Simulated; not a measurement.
Compare A (`C[SiH]1[CH2][AlH]1`) with its isomer B (`C[CH]1[AlH][SiH2]1`).

Gas-phase electronic energies from the program, PBE0-D4/def2-TZVP geometries. CBS: MP2 limit from def2 TZ/QZ plus the TZ coupled-cluster correction, frozen cores. Functionals use def2-TZVPP.

Which isomer does CCSD(T)/CBS put lower? Give the gap. (Best estimate.)

Computed: A, by 51.6 kJ/mol.

Give E(B) − E(A) in kJ/mol with PBE-D4, HF/def2-TZVPP, B2PLYP, CCSD(T)/def2-SVP, BLYP-D4, CCSD/def2-TZVPP, r2SCAN-D4. (An estimate is asked.)

The program gave: PBE-D4 49.1, HF/def2-TZVPP 51.0, B2PLYP 51.5, CCSD(T)/def2-SVP 34.1, BLYP-D4 48.6, CCSD/def2-TZVPP 50.7, r2SCAN-D4 54.0. None reverses the order clearly.

Does the order hold for the free energy at 298.15 K (harmonic terms from PBE0-D4)? (Best estimate.)

Computed: Yes: G(B) − G(A) = +51.8 kJ/mol.

Largest T1 diagnostic: 0.012.

Leaving LDA and LC-ωPBE aside and taking each functional with its dispersion term where it has one, the values, not all of them listed here, spread over 6.4 kJ/mol, from revPBE-D4 to r2SCANh-D4. At CCSD(T), def2-SVP lies −17.4 kJ/mol from the extrapolated value and def2-TZVPP −1.2 kJ/mol.

Wall-clock times of runs on species here (11 atoms): revPBE-D4/def2-TZVPP single point (2 runs), 2.3 to 3.5 s each; CCSD(T)/def2-TZVPP single point (2 runs), 4.6 to 8.5 min each. They ran on 2 threads of AMD EPYC 9B14 or Arm Neoverse V1. The hosts were shared, so the times are rough. The program was a development build.
